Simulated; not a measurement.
The fermium ion Fm43+, configuration [Kr] 4d10 4f11.

All-electron calculation, scalar-relativistic Kohn-Sham, BLYP, spin-polarised, spherical densities, finite nucleus; open shells are filled with parallel spins first (spin-orbit coupling, left out, can overturn this in heavy ions); Fermi nuclear charge, rms radius 5.89 fm (estimated from 0.836 A^(1/3) + 0.57 fm). Program: a radial shooting solver on a logarithmic mesh with Libxc functionals.

Energy parts (eV):
| part | energy |
|---|---|
| total | -915341.89 |
| kinetic | 1123922.43 |
| electron-nucleus | -2258978.62 |
| Hartree | 232871.95 |
| exchange-correlation | -13157.64 |

Orbitals (lengths in bohr, moments of r in powers of bohr; <r^-3> diverges for s and p1/2; r(90%) holds 90 % of the orbital's charge):
orbital	occ.	eigenvalue (eV)	r(90%)	<r^4>	<r^-3>	<r^2>
1s down	1	-144269.9	0.0224	1.239e-07	-	0.0002049
1s up	1	-144269.9	0.0224	1.239e-07	-	0.0002049
2s up	1	-29231.62	0.0789	0.00001621	-	0.003024
2s down	1	-29231.44	0.0789	0.00001620	-	0.003024
2p up	3	-23830.40	0.0789	0.00001620	68410	0.002841
2p down	3	-23830.22	0.0789	0.00001620	68410	0.002841
3s up	1	-8782.736	0.191	0.0005637	-	0.01932
3s down	1	-8778.170	0.191	0.0005630	-	0.01931
3p up	3	-7308.017	0.203	0.0007174	17270	0.02144
3p down	3	-7303.005	0.203	0.0007163	17290	0.02142
3d up	5	-6195.803	0.192	0.0005572	1767	0.01795
3d down	5	-6191.869	0.191	0.0005559	1769	0.01793
4s up	1	-3459.071	0.390	0.01005	-	0.08437
4s down	1	-3452.330	0.390	0.01007	-	0.08445
4p up	3	-2963.086	0.424	0.01398	5068	0.09893
4p down	3	-2956.936	0.424	0.01401	5056	0.09905
4d up	5	-2531.615	0.440	0.01591	493.4	0.1035
4d down	5	-2525.529	0.441	0.01597	491.9	0.1037
4f up	7	-2112.603	0.426	0.01356	118.5	0.09148
4f down	4	-2105.454	0.427	0.01365	118.3	0.09175

The highest occupied level is 4f down at -2105.5 eV. The spin density at the nucleus is -99.6 e/bohr^3 (1s 0.2, 2s -22.1, 3s -197.3, 4s 119.6).

The run behind this took 0.28 s of wall time on one thread (processor not recorded).
